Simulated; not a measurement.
Computed order of ionisation of darmstadtium. At each step one electron was removed from each of the four highest sub-shells of the ion before, moves of one valence electron (up to charge 6) and the configuration listed by NIST were tried, and the lowest configuration was kept. Method: scalar-relativistic Kohn-Sham, BLYP, spin-polarised, spherical densities, finite nucleus; Fermi nuclear charge, rms radius of each element as measured or else 0.836 A^(1/3) + 0.57 fm; computed with a radial shooting solver on a logarithmic mesh with Libxc functionals. Open shells are filled with parallel spins first.

| species | lowest configuration found | NIST configuration | margin to the next tried (eV) | IE (eV) | NIST IE (eV) | kind |
|---|---|---|---|---|---|---|
| Ds | [Rn] 5f14 6d8 7s2 | - | 2.171 | 10.514 | - |  |
| Ds+ | [Rn] 5f14 6d7 7s2 | - | 1.204 | 20.426 | - |  |
| Ds2+ | [Rn] 5f14 6d6 7s2 | - | 0.006 | 29.969 | - |  |
| Ds3+ | [Rn] 5f14 6d6 7s1 | - | 1.356 | 41.550 | - |  |
| Ds4+ | [Rn] 5f14 6d5 7s1 | - | 0.039 | 52.851 | - |  |
| Ds5+ | [Rn] 5f14 6d5 | same | 4.759 | 69.194 | 65 | theory |
| Ds6+ | [Rn] 5f14 6d4 | - | 6.543 | 83.014 | - |  |
| Ds7+ | [Rn] 5f14 6d3 | - | 51.421 | 97.306 | - |  |
| Ds8+ | [Rn] 5f14 6d2 | same | 53.255 | 112.01 | 113 | theory |
| Ds9+ | [Rn] 5f14 6d1 | same | 55.221 | 127.06 | 128 | theory |
| Ds10+ | [Rn] 5f14 | same | 57.349 | 202.08 | 216 | theory |
| Ds11+ | [Hg] 5f14 6p5 | [Rn] 5f13 lies 13.341 eV higher | 13.341 | 220.95 | 231 | theory |
| Ds12+ | [Hg] 5f14 6p4 | differs (not computed) | 16.048 | 240.05 | 266 | theory |
| Ds13+ | [Hg] 5f14 6p3 | differs (not computed) | 18.897 | 263.12 | 288 | theory |

Reference values: NIST Atomic Spectra Database (exp. = measured, semi-emp. = semi-empirical, theory = theoretical value adopted there). Open shells are spherical and high-spin; term and fine-structure splittings are not resolved. Spin-orbit splitting is averaged out at the scalar-relativistic level.

Beside tabulated values, note that scalar-relativistic runs lack spin-orbit coupling.

Timing: 15 timed runs behind this took 0.3 to 0.36 s of wall time each (median 0.34 s), on one thread (processor not recorded).
